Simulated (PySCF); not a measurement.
## Exercise with solution: oscillator strength and radiative lifetime

In(H)2(Cl)(HOMe) (CH₆ClInO), SMILES CO.[Cl][InH2] (of its parts, which are bonded in the computed structure), neutral, multiplicity 1.

The structure is a stationary point at PBE0-D3(BJ)/def2-SVP. The def2 effective core potentials stand for the cores of In; spin–orbit coupling is left out.

PySCF 2.14.0 with TDA-PBE/def2-SVPD puts the first singlet state with f over 0.02 at 5.88 eV (vertical), with the transition dipole (-0.296, -0.330, -0.268) in atomic units.

Q: Find the oscillator strength, the wavelength and the radiative lifetime that this transition would have in vacuum if emission retraced absorption.

A: 
|μ|² = 0.2683 au, so |μ| = 1.32 D. ΔE = 5.88/27.211 = 0.2161 hartree. f = (2/3) ΔE |μ|² = 0.039 (the program prints 0.039).
λ = 1239.84/5.88 = 211 nm; ν = 47425 cm⁻¹.
Einstein's coefficient A = 0.6670 ν² f s⁻¹ (ν in cm⁻¹) = 5.8e7 s⁻¹, so τ = 1/A = 17 ns. This state is S3; the lower singlets have f = 0.003, 0.003. The figure is the radiative limit of this one transition; relaxation, internal conversion, crossing to triplets and a medium change what is measured.
